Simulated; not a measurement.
The numbers below are computed, except where a source is named.
Hf4+, configuration [Kr] 4d10 4f14 5p6 5f2 (not the ground configuration).

Code: a radial shooting solver on a logarithmic mesh with Libxc functionals. Model: Dirac Kohn-Sham, RPBE, spin-unpolarised, spherical densities, point nucleus; open shells are shared between the two j in proportion to 2j + 1.

Energy parts (eV):
| part | energy |
|---|---|
| total | -410570.19 |
| kinetic | 459342.85 |
| electron-nucleus | -1018530.46 |
| Hartree | 156998.57 |
| exchange-correlation | -8381.15 |

Orbitals (lengths in bohr, moments of r in powers of bohr; r(max) is where P^2 peaks):
orbital,occ.,eigenvalue (eV),r(max),<r>
1s1/2,2,-65267.59,0.01190,0.01898
2s1/2,2,-11206.29,0.06824,0.07975
2p1/2,2,-10703.96,0.05091,0.06612
2p3/2,4,-9511.957,0.05754,0.07385
3s1/2,2,-2600.108,0.1923,0.2081
3p1/2,2,-2377.792,0.1803,0.1980
3p3/2,4,-2122.272,0.1940,0.2124
3d3/2,4,-1746.881,0.1524,0.1863
3d5/2,6,-1691.143,0.1562,0.1907
4s1/2,2,-572.8742,0.4379,0.4683
4p1/2,2,-481.8354,0.4385,0.4748
4p3/2,4,-423.5138,0.4675,0.5077
4d3/2,4,-274.0579,0.4663,0.5285
4d5/2,6,-263.3754,0.4756,0.5399
4f5/2,6,-78.4371,0.4522,0.6466
4f7/2,8,-76.6435,0.4574,0.6561
5s1/2,0,-124.8046,1.003,1.098
5p1/2,2,-97.5639,1.074,1.194
5p3/2,4,-88.4718,1.149,1.276
5d3/2,0,-50.8114,1.393,1.614
5d5/2,0,-49.7080,1.421,1.645
5f5/2,0.857143,-21.0199,2.717,3.051
5f7/2,1.14286,-20.9431,2.736,3.068

The highest occupied level is 5f7/2 at -20.943 eV. The configuration is held as typed, so some empty levels lie below it. Summed over all electrons, <r^2> = 45.67 bohr^2, which gives a Langevin (diamagnetic) susceptibility term of -36.2 x 10^-6 cm^3/mol.

Time and hardware: the calculation behind this needed 0.18 s of wall time on one thread (processor not recorded).
